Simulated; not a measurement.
Values are calculated unless marked as measured or tabulated.
I I, configuration [Kr] 4d10 5s2 5p5 (the NIST ground configuration).

Code: a radial shooting solver on a logarithmic mesh with Libxc functionals. Model: scalar-relativistic Kohn-Sham, SCAN, spin-polarised, spherical densities, finite nucleus; open shells are filled with parallel spins first (spin-orbit coupling, left out, can overturn this in heavy ions); meta-GGA in the generalised Kohn-Sham scheme; Fermi nuclear charge, rms radius 4.75 fm.

Energy parts (hartree):
| part | energy |
|---|---|
| total | -7117.57378 |
| kinetic | 7470.90943 |
| electron-nucleus | -17220.55999 |
| Hartree | 2814.17844 |
| exchange-correlation | -182.10167 |

Orbitals (lengths in bohr, moments of r in powers of bohr):
[
 {"orbital": "1s up", "occ.": "1", "eigenvalue (hartree)": "-1214.229", "<r>": "0.02723", "<1/r>": "56.83"},
 {"orbital": "1s down", "occ.": "1", "eigenvalue (hartree)": "-1214.228", "<r>": "0.02723", "<1/r>": "56.83"},
 {"orbital": "2s up", "occ.": "1", "eigenvalue (hartree)": "-188.2577", "<r>": "0.1171", "<1/r>": "13.04"},
 {"orbital": "2s down", "occ.": "1", "eigenvalue (hartree)": "-188.2572", "<r>": "0.1171", "<1/r>": "13.04"},
 {"orbital": "2p up", "occ.": "3", "eigenvalue (hartree)": "-168.8281", "<r>": "0.1025", "<1/r>": "12.46"},
 {"orbital": "2p down", "occ.": "3", "eigenvalue (hartree)": "-168.8269", "<r>": "0.1025", "<1/r>": "12.46"},
 {"orbital": "3s up", "occ.": "1", "eigenvalue (hartree)": "-38.26759", "<r>": "0.3134", "<1/r>": "4.683"},
 {"orbital": "3s down", "occ.": "1", "eigenvalue (hartree)": "-38.26670", "<r>": "0.3133", "<1/r>": "4.683"},
 {"orbital": "3p up", "occ.": "3", "eigenvalue (hartree)": "-31.91841", "<r>": "0.3117", "<1/r>": "4.444"},
 {"orbital": "3p down", "occ.": "3", "eigenvalue (hartree)": "-31.91716", "<r>": "0.3117", "<1/r>": "4.444"},
 {"orbital": "3d up", "occ.": "5", "eigenvalue (hartree)": "-22.44265", "<r>": "0.2886", "<1/r>": "4.199"},
 {"orbital": "3d down", "occ.": "5", "eigenvalue (hartree)": "-22.44122", "<r>": "0.2886", "<1/r>": "4.199"},
 {"orbital": "4s up", "occ.": "1", "eigenvalue (hartree)": "-6.80781", "<r>": "0.7406", "<1/r>": "1.879"},
 {"orbital": "4s down", "occ.": "1", "eigenvalue (hartree)": "-6.80507", "<r>": "0.7408", "<1/r>": "1.878"},
 {"orbital": "4p up", "occ.": "3", "eigenvalue (hartree)": "-4.80757", "<r>": "0.7924", "<1/r>": "1.723"},
 {"orbital": "4p down", "occ.": "3", "eigenvalue (hartree)": "-4.80513", "<r>": "0.7924", "<1/r>": "1.722"},
 {"orbital": "4d up", "occ.": "5", "eigenvalue (hartree)": "-1.88691", "<r>": "0.9229", "<1/r>": "1.439"},
 {"orbital": "4d down", "occ.": "5", "eigenvalue (hartree)": "-1.88276", "<r>": "0.9212", "<1/r>": "1.440"},
 {"orbital": "5s up", "occ.": "1", "eigenvalue (hartree)": "-0.67879", "<r>": "1.979", "<1/r>": "0.6571"},
 {"orbital": "5s down", "occ.": "1", "eigenvalue (hartree)": "-0.64634", "<r>": "1.979", "<1/r>": "0.6588"},
 {"orbital": "5p up", "occ.": "3", "eigenvalue (hartree)": "-0.28422", "<r>": "2.446", "<1/r>": "0.5269"},
 {"orbital": "5p down", "occ.": "2", "eigenvalue (hartree)": "-0.25391", "<r>": "2.475", "<1/r>": "0.5224"}
]

The highest occupied level is 5p down at -6.909 eV. For comparison, the ionisation energy in NIST's Atomic Spectra Database is 10.451 eV (measured). In exact Kohn-Sham theory the highest level is minus the ionisation energy, but local and semilocal functionals leave it too shallow, through self-interaction and a potential that decays too fast; potentials with the right tail come closer. The spin density at the nucleus is -0.1264 e/bohr^3 (1s -0.0990, 2s 0.0516, 3s 0.1544, 4s 0.5381, 5s -0.7715). Spin moment in Bohr magnetons: 1. The density falls to 0.001 e/bohr^3 at r = 4.50 bohr. Summed over all electrons, <r^2> = 61.24 bohr^2, which gives a Langevin (diamagnetic) susceptibility term of -48.5 x 10^-6 cm^3/mol. The electron density at the nucleus is 2.569e+05 e/bohr^3 (large components only).

Timing: the calculation behind this took 0.35 s on one thread (processor not recorded).
